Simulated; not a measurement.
Born–Oppenheimer molecular dynamics of C$_{4}$H$_{12}$AlCl (18 atoms, charge 0, multiplicity 1). It starts at the highest image of a converged band, a first-order saddle point between two minima.

Theory: RHF/6-31G*.

```json
{
  "ensemble": "NVE (velocity Verlet)",
  "time step": "0.5 fs",
  "steps asked": "200",
  "starting velocities drawn for": "300 K",
  "seed": "3828"
}
```

First frame:

```xyz
18
Properties=species:S:1:pos:R:3
Al -0.046 0.361 -0.069
H -0.150 0.695 1.492
C 1.732 0.359 -0.948
H 1.867 -0.621 -1.408
H 1.681 1.040 -1.798
C 2.959 0.704 -0.066
H 3.680 -0.108 -0.055
H 3.477 1.583 -0.437
H 2.700 0.907 0.969
C -1.732 0.118 -1.087
H -2.277 -0.720 -0.647
H -2.366 0.985 -0.892
C -1.609 -0.093 -2.605
H -2.580 -0.218 -3.079
H -1.124 0.751 -3.089
H -1.021 -0.975 -2.842
Cl 0.179 -2.708 1.211
H 0.102 -2.213 2.375
```

Task: What does the run give?

Result: All steps were run.

```
steps done                                               : 200
time covered                                             : 100 fs
mean temperature over the second half                    : 208 K
spread of the potential energy over the second half      : 3.2 meV per atom
mean potential energy of the second half above the start : 10.7 meV per atom
```

The conserved energy stayed within 0.22 meV per atom of its start (net change 0.16 meV per atom), so the integration is sound. A run of 0.1 ps of so small a system gives no equilibrium averages. The orbitals stay closed-shell, which can raise the energy where a bond breaks towards radicals; this wasn't checked here.

Task: What happens to the structure?

Result: Between its relaxed ends the band would form Al1–Cl17, H2–H18 and break Al1–H2, Cl17–H18. These pairs go: Al1–Cl17 3.33 → 3.65 Å, H2–H18 3.05 → 3.61 Å, Al1–H2 1.60 → 1.63 Å, Cl17–H18 1.27 → 1.26 Å. In the last frame they stand as before the step (other bonds may differ from the relaxed reactants and products). It ends as C4H11Al + ClH. Pairs count as bonded within 1.25 times the sum of covalent radii (0.12 Å more for H–H). This is one draw of velocities; another would differ in detail.

Task: How do temperature and energy run in time?

Result: 
| time (fs) | T (K) | potential energy less start (eV) | conserved less start (meV/atom) |
| --- | --- | --- | --- |
| 0 | 300 | 0.000 | 0.00 |
| 8 | 150 | 0.314 | 0.21 |
| 16 | 198 | 0.212 | 0.08 |
| 24 | 145 | 0.324 | 0.17 |
| 32 | 221 | 0.165 | 0.08 |
| 40 | 194 | 0.222 | 0.11 |
| 48 | 189 | 0.232 | 0.15 |
| 56 | 192 | 0.225 | 0.09 |
| 64 | 207 | 0.196 | 0.19 |
| 72 | 258 | 0.088 | 0.05 |
| 80 | 194 | 0.223 | 0.18 |
| 88 | 216 | 0.176 | 0.09 |
| 96 | 160 | 0.293 | 0.15 |

Time of the run: 8.5 min on 2 threads of Arm Neoverse V1, on a shared host, peak memory 0.3 GiB.
